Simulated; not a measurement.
`F[C@H]1C[C@@H]1[AlH2]` + `N=C=O` → `O=C=[N][AlH2]` + `FC1CC1` at 298.15 K and 1 bar (ligand exchange at the Al–C bond).

Calculated with an electronic-structure code (gas phase, PBE0-D4/def2-TZVP geometries, no zero-point term in ΔE). CBS: MP2 limit from def2 TZ/QZ plus the TZ coupled-cluster correction, frozen cores. This one scheme is used for every species. Each species was taken in one conformer, which may not be the lowest.

```tsv
species	CCSD(T)/CBS energy (Eh)	H − E (kJ/mol)	S (J/(mol·K))
`F[C@H]1C[C@@H]1[AlH2]`	-459.51455	220.7	332.1
`N=C=O`	-168.51995	67.5	238.3
`O=C=[N][AlH2]`	-411.17628	86.9	299.3
`FC1CC1`	-216.91305	206.6	271.7
```

H − E and S are ideal-gas, rigid-rotor, harmonic terms from PBE0-D4/def2-TZVP, for one conformer and one mirror image of each species. 1 Eh = 2625.50 kJ/mol, R = 8.31446 J/(mol·K).

Problem. By hand: ΔE, ΔH, ΔS and ΔG.

Solution. ΔE = (-411.17628) + (-216.91305) − (-459.51455) − (-168.51995) = -0.05483 Eh = -144.0 kJ/mol. Δ(H − E) = 86.9 + 206.6 − 220.7 − 67.5 = 5.3, so ΔH = -138.7 kJ/mol. ΔS = 299.3 + 271.7 − 332.1 − 238.3 = 0.6 J/(mol·K). ΔG = -138.7 − 298.15 × (0.6)/1000 = -138.9 kJ/mol.

Problem. By hand: the equilibrium constant, and the temperature at which ΔG would vanish if ΔH and ΔS stayed fixed.

Solution. log₁₀ K = −ΔG/(RT ln 10) = 24.3. ΔH and −TΔS have one sign here, so there is no such temperature. One of them is within its doubt of zero, so this could turn.

The number of gas molecules stays the same, so ΔS is small and ΔH decides. A doubt of 5 kJ/mol in ΔE shifts log₁₀ K by 0.9 here. Other conformers and mirror images would add mixing entropy, several J/(mol·K) or more a flexible species. Modes under 60 cm⁻¹, often nearly free rotors, make the harmonic entropy too high. These are equilibria of isolated gas molecules and say nothing of rates. Largest T1 diagnostic: 0.018 (customary marks: 0.02 for closed shells, 0.045 for open ones).

Wall-clock times of runs on species here (4 to 11 atoms): PBE0-D4/def2-TZVP relaxation (4 runs), 9 to 25 s each; PBE0-D4/def2-TZVP vibrational analysis (4 runs), 16 s to 1.7 min each. They ran on 2 to 4 threads of AMD EPYC 7R13 or Arm Neoverse V2 (where recorded). Some hosts were shared, and the program was a development build.
